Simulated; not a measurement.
C2H2, charge -1, doublet, geometry from GFN2-xTB (a state made from the parent by changing its charge; the spin is typed, not shown lowest) (a gas-phase anion, which may not be bound at this level).

The program was given this input:
Input:
```yaml
crystal:
  periodic: [false, false, false]
  atoms:
    - {symbol: C, position_ang: [-0.56204551, 0.17493404, -0.26216513]}
    - {symbol: C, position_ang: [0.63485961, -0.02704543, 0.10700208]}
    - {symbol: H, position_ang: [-1.59838304, -0.21079882, 0.03986737]}
    - {symbol: H, position_ang: [1.16149843, -0.67653281, 0.89111090]}
basis:
  gaussian:
    orbitals: 6-311G__.json
hamiltonian:
  xc: b3lyp5
total_charge: -1
magnetization: {spin_polarized: true, initial_magnetization: 1}
```
The basis file holds 6-311G** in the JSON format of the Basis Set Exchange.

Problem. Estimate the number of basis functions that B3LYP5/6-311G** run with an electronic-structure code returns for this input.

Solution. 48

Problem. Estimate the total energy that B3LYP5/6-311G** returns for this input.

Solution. -77.2268 Eh

A gas-phase anion may not be bound at this level; its values then depend on the basis.
